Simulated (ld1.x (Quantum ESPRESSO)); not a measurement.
**Building the PAW potential for bromine (Br) (PBE, scalar-relativistic).**

ld1.x (Quantum ESPRESSO) 7.5 input, shortened:

```
&input
   title='Br', zed=35., rel=1, dft='PBE', iswitch=3,
   config='[Ar] 3d10 4s2 4p3'
 /
 &inputp
   pseudotype=3, lpaw=.true., tm=.true., lloc=-1, rcloc=1.35,
   nlcc=.true., new_core_ps=.true., rcore=0.95,
   which_augfun='PSQ', rmatch_augfun_nc=.true.
 /
6
4S  1  0   2.00   0.00  1.00  1.10  0.0
4S  1  0   0.00   1.85  1.00  1.10  0.0
4P  2  1   3.00   0.00  1.15  1.55  0.0
4P  2  1   0.00   2.15  1.15  1.55  0.0
3D  3  2  10.00   0.00  1.15  1.25  0.0
3D  3  2   0.00  -5.50  1.15  1.25  0.0
 &test
   configts(1)='3d10 4s2 4p3'
 /
```

All-electron outer shells of the reference configuration (PBE, scalar-relativistic, ld1.x):

```
shell  level (eV)  outermost node (bohr)  outermost maximum (bohr)
   3p     -197.61                   0.21                      0.48
   3d      -90.79                      –                      0.43
   4s      -41.84                   0.67                      1.39
   4p      -28.23                   0.70                      1.58
```

Question: Does the generator finish with these settings?

Answer: No. ld1.x (Quantum ESPRESSO) 7.5 stopped with "compute_chi: chi too large beyond r_c": the function χ = (ε − T − V_loc)φ does not vanish beyond the cutoff radius.

The calculation behind this lasted 0.12 s of wall time on one thread (processor not recorded).
